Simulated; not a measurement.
A set of 12 reactions (substitution), with CCSD(T)/CBS values in kJ/mol:

```json
{"reaction": "`C=CN=C` + `CBO` → `C=COBC` + `C=N`", "ΔE": "48.1"}
{"reaction": "`CCOBF` + `BNCC` → `BN(C)CC` + `COBF`", "ΔE": "41.1"}
{"reaction": "`CC(F)I` + `O[SiH3]` → `FC(I)O[SiH3]` + CH₄", "ΔE": "20.4"}
{"reaction": "`CC(F)(F)CF` + `C[O][SnH]([OH])[Cl]` → `C[O][SnH]([Cl])[O]C` + `FCC(F)F`", "ΔE": "87.9"}
{"reaction": "`C=CCC#CC` + `CCS` → `C=CCSCC` + `C#CC`", "ΔE": "8.2"}
{"reaction": "`C=C([SiH3])CC` + CH₃OH → `CCOC` + `C=C[SiH3]`", "ΔE": "34.9"}
{"reaction": "`CCOC(=O)OC` + CH₃OH → `COC(=O)OC` + `CCO`", "ΔE": "0.6"}
{"reaction": "`CN[Si](O)(F)Cl` + `COCS` → `COCSC` + `N[Si](O)(F)Cl`", "ΔE": "-39.7"}
{"reaction": "`ClCC1=C[SiH2]1` + `OCF` → `FCOC1=C[SiH2]1` + `CCl`", "ΔE": "30.0"}
{"reaction": "`C=N[SiH2]NC` + `COC(=O)O` → `COC(=O)OC` + `C=N[SiH2]N`", "ΔE": "3.5"}
{"reaction": "`FC(Cl)Cl` + `BO` → `BOC(F)Cl` + HCl", "ΔE": "-15.2"}
{"reaction": "`OC([SiH3])[SiH2]Cl` + HCl → `OC([SiH3])Cl` + `[SiH3]Cl`", "ΔE": "44.7"}
```

Computed with an electronic-structure code on PBE0-D4/def2-TZVP structures; ΔE is electronic, products minus reactants. CCSD(T)/CBS is the MP2 limit (def2-TZVPP, def2-QZVPP) plus CCSD(T) − MP2 in def2-TZVPP, frozen cores. This one scheme is used for every species. DFT in def2-TZVPP. B3LYP here is the variant with VWN-RPA as its local correlation; programs differ in this. Elements past krypton have def2 core potentials. For I, Sn outer-core shells are correlated without core-valence functions, which leaves a few kJ/mol of doubt a bond. One conformer a species, not always the lowest.

Question: Give the mean, mean absolute and largest difference (level minus CCSD(T)/CBS, kJ/mol) for: PBE-D4, PBE0-D4, B3LYP-D4, ωB97X-V, ωB97M-V, PBE0, B3LYP, MP2/def2-TZVPP, CCSD/def2-TZVPP, CCSD(T)/def2-TZVPP, HF/def2-QZVPP, MP2/def2-QZVPP, HF/CBS(def2), MP2/CBS(def2). (An estimate is asked.)

Answer: The calculation gave: 
```tsv
level	mean	mean absolute	largest
PBE-D4	-1.6	4.5	-13.7
PBE0-D4	-0.3	2.9	-8.1
B3LYP-D4	-2.9	4.2	-14.1
ωB97X-V	-2.5	4.0	-8.6
ωB97M-V	-1.4	2.5	-6.6
PBE0	-0.2	4.4	11.1
B3LYP	-2.8	7.2	-14.4
MP2/def2-TZVPP	1.2	1.6	4.6
CCSD/def2-TZVPP	-0.6	2.8	-7.4
CCSD(T)/def2-TZVPP	-1.0	2.2	-5.6
HF/def2-QZVPP	-3.8	9.8	-19.2
MP2/def2-QZVPP	1.7	2.6	6.0
HF/CBS(def2)	-3.8	9.9	-19.2
MP2/CBS(def2)	2.2	3.5	7.2
```

The largest T1 diagnostic in the set is 0.014, for `COC(=O)O` (customary mark 0.02).

CCSD(T)/CBS is a level of theory with its own doubt, and the functionals carry their triple-zeta basis error, so these figures describe this set and don't rank the functionals.

Wall-clock times of runs on species here (2 to 16 atoms): PBE0-D4/def2-TZVPP single point (45 runs), 0.2 to 10 s each on 2 to 4 threads, plus one NVIDIA H100 GPU for 3 of the runs; B97M-V/def2-TZVPP single point (36 runs), 0.7 to 23 s each on 2 to 4 threads, plus one NVIDIA H100 GPU for one of the runs; PBE0-D4/def2-TZVP relaxation (45 runs), 0.65 to 85 s each on 2 to 4 threads, plus one NVIDIA H100 GPU for 4 of the runs; PBE0-D4/def2-TZVP vibrational analysis (36 runs), 1.5 s to 17 min each on 2 to 4 threads, plus one NVIDIA H100 GPU for one of the runs. They ran on various AMD EPYC, Arm Neoverse and Intel Xeon processors (where recorded). Some hosts and some GPUs were shared, so the times are rough. The program was a development build.
